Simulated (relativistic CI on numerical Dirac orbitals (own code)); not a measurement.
Electric-dipole transitions in Hs¹⁰⁰⁺

Computed by Dirac-Coulomb-Breit CI, separate exchange-only KLI orbitals for each configuration, model QED (radiative potential, 1s self-energy scaled to tabulated hydrogen-like ionisation energies), unscaled Slater integrals (own radial code, finite nucleus).

CI space (outside the closed core 1s2): 2s2.2p4, 2s.2p5, 2p6, 2s2.2p3.3s, 2s2.2p3.3p, 2s2.2p3.3d, 2p5.3s, 2p5.3p, 2s.2p4.3s, 2p5.3d, 2s.2p4.3p, 2s2.2p3.4s, 2s2.2p3.4p, 2s.2p4.3d, 2s2.2p3.4d, 2s2.2p2.3s2. Levels of other configurations are missing.

```csv
λ vac (Å),Lower,Upper,A (s⁻¹),gf,Branching (%)
0.4153,2s2.2p4 3P_2 [1],2s2.2p3.3d 3P°_1 [84],9.84e+15,7.64e-01,85.4
0.4154,2s2.2p4 3P_2 [1],2s2.2p3.3d 3D°_2 [83],9.67e+15,1.25e+00,94.5
0.4155,2s2.2p4 1S_0 [2],2s2.2p3.3d 3D°_1 [86],1.01e+16,7.84e-01,94.9
0.4155,2s2.2p4 3P_2 [1],2s2.2p3.3d 3F°_3 [82],9.10e+15,1.65e+00,95.5
0.4407,2s2.2p4 3P_2 [1],2s2.2p3.4d 3D°_3 [65],3.76e+15,7.67e-01,83.8
0.4488,2s2.2p4 3P_2 [1],2s.2p4.3p 3D°_3 [47],3.07e+15,6.50e-01,93.4
0.5796,2s2.2p4 1D_2 [4],2s2.2p3.3d 3F°_3 [109],4.47e+15,1.58e+00,99.9
0.5801,2s.2p5 3P°_2 [5],2s.2p4.3d 3D_3 [127],5.53e+15,1.95e+00,82.6
0.5813,2s2.2p4 3P_1 [3],2s2.2p3.3d 3S°_1 [98],7.37e+15,1.12e+00,75.3
0.5815,2s2.2p4 1D_2 [4],2s2.2p3.3d 1D°_2 [100],9.28e+15,2.35e+00,97.8
0.5815,2s2.2p4 3P_1 [3],2s2.2p3.3d 3D°_2 [97],8.83e+15,2.24e+00,96.2
0.5815,2s2.2p4 1D_2 [4],2s2.2p3.3d 1F°_3 [99],8.89e+15,3.16e+00,99.8
0.5822,2s2.2p4 3P_2 [1],2s2.2p3.3d 3D°_3 [25],1.12e+16,3.99e+00,100.0
0.5828,2s2.2p4 3P_2 [1],2s2.2p3.3d 3D°_2 [24],4.97e+15,1.27e+00,99.9
0.5831,2s.2p5 1P°_1 [6],2s.2p4.3d 1D_2 [130],1.08e+16,2.76e+00,85.6
0.5837,2s.2p5 1P°_1 [6],2s.2p4.3d 1P_1 [129],7.46e+15,1.14e+00,85.7
0.5839,2s.2p5 3P°_2 [5],2s.2p4.3d 3P_2 [124],9.09e+15,2.32e+00,90.0
0.5845,2s.2p5 3P°_2 [5],2s.2p4.3d 3D_3 [122],6.66e+15,2.39e+00,95.1
0.5846,2s2.2p4 1S_0 [2],2s2.2p3.3d 1P°_1 [26],6.98e+15,1.07e+00,91.1
1.2446,2s2.2p4 3P_2 [1],2s.2p5 1P°_1 [6],1.04e+15,7.22e-01,72.7
1.2477,2s2.2p3.3s 3P°_2 [7],2s.2p4.3s 3P_2 [48],9.61e+14,1.12e+00,66.8
1.2507,2s2.2p3.3p 3D_3 [15],2s.2p4.3p 3D°_3 [104],9.50e+14,1.56e+00,42.3
1.2516,2s2.2p3.3p 3D_2 [9],2s.2p4.3p 3D°_2 [53],1.19e+15,1.40e+00,36.0
1.2541,2s2.2p4 1D_2 [4],2s.2p5 3P°_1 [13],1.02e+15,7.23e-01,83.2
1.2642,2s2.2p4 3P_2 [1],2s.2p5 3P°_2 [5],5.94e+14,7.12e-01,100.0
1.6359,2s2.2p3.3p 3D_3 [15],2s2.2p3.4d 3F°_4 [63],7.13e+14,2.58e+00,98.6
1.6443,2s2.2p3.3p 3P_2 [17],2s2.2p3.4d 3D°_3 [65],5.80e+14,1.64e+00,12.9
4.3537,2s2.2p3.3s 3P°_2 [7],2s2.2p3.3p 3D_3 [15],9.39e+13,1.87e+00,89.3
4.3915,2s2.2p3.3p 3D_2 [9],2s2.2p3.3d 3F°_3 [20],6.67e+13,1.35e+00,16.2
10.629,2s2.2p3.4s 3P°_2 [27],2s2.2p3.4p 3D_3 [52],2.23e+13,2.64e+00,11.8
```

Terms are leading LS components. Brackets give the number of a level in order of energy, since labels repeat. The list gives strong lines, with weight on those to low levels, without lines whose two gauges differ by over a factor of 2.5, among the lowest 178 of 307 levels, so that lines to higher ones, which can be the strongest, are missing. Levels whose partners in the same complex of configurations lie outside the list can be far off, and so can their lines. Rates are taken at the computed energies, electric ones in the length gauge.

At this charge energies of transitions that change n are usually good to better than 1 %, and those within a shell (Δn = 0) to a few per cent.

LS names give the leading component of a level, which can be under half, so a name can repeat, a term be missing and a line seem to break the LS rules.

The calculation behind this took 2.1 s on one thread (processor not recorded).
